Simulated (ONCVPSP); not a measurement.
**scandium (Sc): ONCV pseudisation with PBE, scalar-relativistic reference atom.**

ONCVPSP 4.0.1 was run on this input:

```
# ATOM AND REFERENCE CONFIGURATION
# atsym  z   nc   nv     iexc    psfile
  Sc 21.00    3    4        4      upf
#
#   n    l    f
    1    0    2.00
    2    0    2.00
    2    1    6.00
    3    0    2.00
    3    1    6.00
    3    2    1.00
    4    0    2.00
#
# PSEUDOPOTENTIAL AND OPTIMIZATION
# lmax
    2
#
#   l,   rc,      ep,       ncon, nbas, qcut
    0    2.10    0.00    5    9    4.90
    1    1.75    0.00    3    7    8.70
    2    2.05    0.00    4    8    6.10
#
# LOCAL POTENTIAL
# lloc, lpopt,  rc(5),   dvloc0
    4    3    1.50    1.00
#
# VANDERBILT-KLEINMAN-BYLANDER PROJECTORs
# l, nproj, debl
    0    2    2.00
    1    2    2.90
    2    1    1.70
#
# MODEL CORE CHARGE
# icmod, fcfact, rcfact
    4    0.30    0.00
#
# LOG DERIVATIVE ANALYSIS
# epsh1, epsh2, depsh
   -4.00    5.00    0.02
#
# OUTPUT GRID
# rlmax, drl
    6.00    0.01
#
# TEST CONFIGURATIONS
# ncnf
    4
# nvcnf
#   n    l    f
    4
    3    0    2.00
    3    1    6.00
    3    2    1.00
    4    0    1.00
#
    4
    3    0    2.00
    3    1    6.00
    3    2    1.00
    4    0    0.00
#
    4
    3    0    2.00
    3    1    6.00
    3    2    0.00
    4    0    0.00
#
    4
    3    0    2.00
    3    1    6.00
    3    2    2.00
    4    0    1.00
#
```

Command:

```bash
oncvpsp.x < Sc.dat > Sc.out
```

Resulting log (shortened: citation, most of the input echo, consistency checks and plot data are left out):

```
ONCVPSP  (Optimized Norm-Conservinng Vanderbilt PSeudopotential)
scalar-relativistic version 4.0.1

#   n    l    f        energy (Ha)
    1    0    2.00    -1.6159673E+02
    2    0    2.00    -1.7431266E+01
    2    1    6.00    -1.4268282E+01
    3    0    2.00    -2.0226482E+00
    3    1    6.00    -1.2356802E+00
    3    2    1.00    -1.1882432E-01
    4    0    2.00    -1.5372740E-01

Reference configufation results
  iterations    25
  all-electron total energy (Ha)   -7.64056381D+02

Begin loop to  construct optimized pseudo wave functions
and semi-local pseudopoentials for all angular momenta

Calculating optimized projector #   1

 for l=   0

    Fraction of norm inside rc  0.981208
    Optimizing pswf for qcut=   4.89 a_B^-1,  ecut=  11.98 Ha
    Residual kinetic energy error=  3.34D-05 Ha

    Energy error per electron        Cutoff
         Ha          eV             Ha
         0.01000     0.27211        4.85
         0.00100     0.02721        6.45
         0.00010     0.00272        7.88
         0.00001     0.00027       41.47

Calculating optimized projector #   2

 for l=   0

    Fraction of norm inside rc  0.086789
    Optimizing pswf for qcut=   4.89 a_B^-1,  ecut=  11.98 Ha
    Residual kinetic energy error=  5.50D-05 Ha

    Energy error per electron        Cutoff
         Ha          eV             Ha
         0.01000     0.27211        3.56
         0.00100     0.02721        5.31
         0.00010     0.00272       10.50
         0.00001     0.00027       34.23

   Wellstate for l =  1  n =  5
     eigenvalue =   1.6643
     asymptotic potential =   2.1643
     half-point radius =  3.5516

Calculating optimized projector #   1

 for l=   1

    Fraction of norm inside rc  0.888163
    Optimizing pswf for qcut=   8.69 a_B^-1,  ecut=  37.76 Ha
    Residual kinetic energy error=  4.81D-09 Ha

    Energy error per electron        Cutoff
         Ha          eV             Ha
         0.01000     0.27211       13.25
         0.00100     0.02721       17.72
         0.00010     0.00272       21.66
         0.00001     0.00027       25.14

Calculating optimized projector #   2

 for l=   1

    Fraction of norm inside rc  0.122434
    Optimizing pswf for qcut=   8.69 a_B^-1,  ecut=  37.76 Ha
    Residual kinetic energy error=  1.17D-08 Ha

    Energy error per electron        Cutoff
         Ha          eV             Ha
         0.01000     0.27211       12.60
         0.00100     0.02721       16.95
         0.00010     0.00272       20.86
         0.00001     0.00027       24.18

Calculating optimized projector #   1

 for l=   2

    Fraction of norm inside rc  0.668025
    Optimizing pswf for qcut=   6.09 a_B^-1,  ecut=  18.56 Ha
    Residual kinetic energy error=  3.57D-04 Ha

    Energy error per electron        Cutoff
         Ha          eV             Ha
         0.01000     0.27211       14.14
         0.00100     0.02721       17.12
         0.00010     0.00272       36.81
         0.00001     0.00027       58.24

Construct Vanderbilt / Kleinmman-Bylander projectors

B matrix Hermiticity error, ll=   0
   1   2    1.0171E-04

  Orthonormal projector coefficients  1.4463E+00 -1.8511E-01

B matrix Hermiticity error, ll=   1
   1   2   -2.2037E-04

  Orthonormal projector coefficients -1.7511E+00 -2.4789E-01

Model core correction analysis
  based on d2Exc/dn_idn_j

d2excae - all-electron derivatives

   -4.135244D-02   -3.757745D-02   -2.235542D-02   -2.253572D-03
   -3.757789D-02   -3.549766D-02   -2.277396D-02   -2.811295D-03
   -2.235597D-02   -2.277433D-02   -2.146086D-02   -1.129068D-02
   -2.253129D-03   -2.810585D-03   -1.128688D-02   -2.936797D-02

d2excps - pseudofunction derivatives with no core correction

   -4.913424D-02   -3.885951D-02   -2.100337D-02   -3.031275D-03
   -3.885967D-02   -3.741141D-02   -2.389221D-02   -2.885935D-03
   -2.100319D-02   -2.389228D-02   -2.390640D-02   -1.098882D-02
   -3.031784D-03   -2.885246D-03   -1.098507D-02   -2.941964D-02

rms 2nd derivative error    2.250717E-03

rmatch, rhocmatch    0.5714   13.1860

Coarse scan for minimum error
  matrix elements: rms 2nd-derivative errors (mHa)
  column index : amplitude prefactor to rhocmatch
  row index : scale prefactor to rmatch

         1.500  2.000  2.500  3.000  3.500  4.000  4.500  5.000  5.500  6.000

  1.0    1.406  1.325  1.270  1.229  1.198  1.173  1.152  1.135  1.120  1.108
  1.1    1.273  1.181  1.124  1.089  1.066  1.053  1.046  1.044  1.045  1.049
  1.2    1.157  1.076  1.041  1.033  1.041  1.059  1.083  1.111  1.141  1.174
  1.3    1.075  1.036  1.052  1.096  1.154  1.216  1.281  1.346  1.410  1.472
  1.4    1.045  1.081  1.172  1.281  1.393  1.503  1.608  1.709  1.805  1.897
  1.5    1.081  1.216  1.388  1.562  1.727  1.883  2.028  2.164  2.292  2.413
  1.6    1.190  1.429  1.680  1.917  2.135  2.335  2.521  2.693  2.855  3.006
  1.7    1.366  1.708  2.035  2.333  2.604  2.851  3.079  3.289  3.486  3.670
  1.8    1.600  2.041  2.444  2.805  3.131  3.427  3.698  3.949  4.183  4.403
  1.9    1.886  2.423  2.903  3.329  3.711  4.058  4.376  4.670  4.943  5.198

Nelder-Mead iteration
 converged in   8 steps
amplitude prefactor, scale prefactor
    2.7129    1.2246

Optimized Teter model core charge

d2excps - pseudofunction derivatives with core correction

   -4.181441D-02   -3.700580D-02   -2.082601D-02   -2.445398D-03
   -3.700581D-02   -3.682870D-02   -2.396468D-02   -2.731908D-03
   -2.082594D-02   -2.396484D-02   -2.402969D-02   -1.096497D-02
   -2.444971D-03   -2.731206D-03   -1.096123D-02   -2.937334D-02

rms 2nd derivative error    1.032341E-03

Pseudoatom total energy  -46.855783

Diagnostic tests using Vanderbilt-Kleinman-Bylander pseudopotentials
  1 or more projectors used as specified by nproj input data

   l    rcore       rmatch      e in        delta e   norm test  slope test

   0   2.1052613   2.1691816  -2.0226482   0.0000009   1.0001292   1.0001152
   0   2.1052613   2.1691816  -0.1537274   0.0000007   1.0000107   1.0000080

   1   1.7594081   1.8128275  -1.2356802  -0.0000066   1.0000974   1.0001006
   1   1.7594081   1.8128275   1.6643198   0.0000394   1.0001088   1.0001088

   2   2.0554839   2.1178928  -0.1188243  -0.0000008   0.9999997   0.9999978

 Testing for bound ghosts
   n   l    E NL Schr. Eq   E Basis Diag.   E Cutoff

   1   0       -2.022647       -2.022647     79.28
   2   0       -0.153727       -0.127208     79.28

   2   1       -1.235687       -1.235666     72.17

   3   2       -0.118825       -0.115276     61.05

 Testing for highly-localized positive-energy ghosts
       l    <radius>/rc     E Basis Diag.   E Cutoff

Test configuration 0

   n   l     f        eae           eps        diff
   1   0  2.0000 -161.59672778
   2   0  2.0000  -17.43126625
   2   1  6.0000  -14.26828191
   3   0  2.0000   -2.02264824   -2.02264734    9.02D-07
   3   1  6.0000   -1.23568018   -1.23568681   -6.63D-06
   3   2  1.0000   -0.11882432   -0.11882512   -8.01D-07
   4   0  2.0000   -0.15372740   -0.15372671    6.84D-07

    Total energies and differences
      AE_ref= -7.64056381D+02  AE_tst= -7.64056381D+02  dif=  0.00D+00
      PS_ref= -4.68557827D+01  PS_tst= -4.68557827D+01  dif= -9.24D-14
      PSP excitation error=  9.24D-14

Test configuration 1

   n   l     f        eae           eps        diff
   1   0  2.0000 -161.85843306
   2   0  2.0000  -17.68871219
   2   1  6.0000  -14.52609926
   3   0  2.0000   -2.27982166   -2.28136972   -1.55D-03
   3   1  6.0000   -1.49277546   -1.49366704   -8.92D-04
   3   2  1.0000   -0.36630113   -0.36673646   -4.35D-04
   4   0  1.0000   -0.35748841   -0.35753202   -4.36D-05

    Total energies and differences
      AE_ref= -7.64056381D+02  AE_tst= -7.63802925D+02  dif=  2.53D-01
      PS_ref= -4.68557827D+01  PS_tst= -4.66022998D+01  dif=  2.53D-01
      PSP excitation error= -2.67D-05

Test configuration 2

   n   l     f        eae           eps        diff
   1   0  2.0000 -162.17493495
   2   0  2.0000  -17.99960394
   2   1  6.0000  -14.83746569
   3   0  2.0000   -2.58722222   -2.59135162   -4.13D-03
   3   1  6.0000   -1.79893168   -1.80129523   -2.36D-03
   3   2  1.0000   -0.65823575   -0.65931794   -1.08D-03

    Total energies and differences
      AE_ref= -7.64056381D+02  AE_tst= -7.63333718D+02  dif=  7.23D-01
      PS_ref= -4.68557827D+01  PS_tst= -4.61329190D+01  dif=  7.23D-01
      PSP excitation error= -2.01D-04

Test configuration 3

psatom: WARNING lschvkbb convergence error n,l,iter=   3   2   4
ea(ii),et,emin,emax -1.293113E-01 -1.422424E-01 -1.422424E-01 -1.422424E-01
run_config: WARNING for fully non-local PS atom, stg. 1
 WARNING no output for configuration 4

Test configuration 4

   n   l     f        eae           eps        diff
   1   0  2.0000 -161.49634645
   2   0  2.0000  -17.31032567
   2   1  6.0000  -14.14924805
   3   0  2.0000   -1.91626000   -1.91835889   -2.10D-03
   3   1  6.0000   -1.13507752   -1.13560915   -5.32D-04
   3   2  2.0000   -0.05017324   -0.05039699   -2.24D-04
   4   0  1.0000   -0.13077431   -0.13002821    7.46D-04

    Total energies and differences
      AE_ref= -7.64056381D+02  AE_tst= -7.63995116D+02  dif=  6.13D-02
      PS_ref= -4.68557827D+01  PS_tst= -4.67952766D+01  dif=  6.05D-02
      PSP excitation error=  7.59D-04
```

The run took about 4.3 s on one core of a shared server CPU.
